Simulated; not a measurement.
The polonium ion Po63+, 21 electrons, occupied as [Ar] 3d3. Method: Dirac Kohn-Sham, LB94 model potential, spin-unpolarised, spherical densities, finite nucleus; open shells fill j = l - 1/2 first; Fermi nuclear charge, rms radius 5.5628 fm; computed with a radial shooting solver on a logarithmic mesh with Libxc functionals.

Radial electron density D(r) = 4 pi r^2 rho(r):

```
   r/bohr * D(r) (the largest magnitude, 149, reaches the edge; | marks zero)
 0.001417 |        *
 0.001585 |         *
 0.001759 |          *
 0.001967 |            *
 0.002183 |              *
 0.002442 |                *
 0.002709 |                  *
  0.00303 |                     *
 0.003362 |                       *
 0.003761 |                          *
 0.004173 |                             *
 0.004668 |                                *
 0.005179 |                                  *
 0.005793 |                                     *
 0.006428 |                                       *
  0.00719 |                                          *
 0.007978 |                                           *
 0.008923 |                                            *
 0.009901 |                                             *
  0.01107 |                                             *
  0.01229 |                                            *
  0.01374 |                                           *
  0.01525 |                                          *
  0.01706 |                                        *
  0.01893 |                                        *
  0.02117 |                                       *
  0.02349 |                                        *
  0.02628 |                                         *
  0.02916 |                                            *
  0.03261 |                                               *
  0.03618 |                                                  *
  0.04047 |                                                     *
  0.04491 |                                                      *
  0.05023 |                                                     *
  0.05574 |                                                  *
  0.06234 |                                             *
  0.06917 |                                       *
  0.07737 |                                 *
  0.08585 |                             *
  0.09603 |                           *
   0.1066 |                            *
   0.1192 |                             *
   0.1322 |                               *
   0.1479 |                              *
   0.1641 |                           *
   0.1836 |                      *
   0.2037 |                *
   0.2278 |          *
   0.2528 |     *
   0.2828 |  *
   0.3138 |*
   0.3509 *
   0.3894 *
   0.4356 *
   0.4833 *
   0.5406 *
```

D(r) has 3 maxima, at r = 0.0103, 0.0453, 0.138 bohr, and minima at 0.0208, 0.0992 bohr, inside which lie 2.06, 11.03 electrons.

Timing: the calculation behind this took 0.05 s of wall time on one thread (processor not recorded).
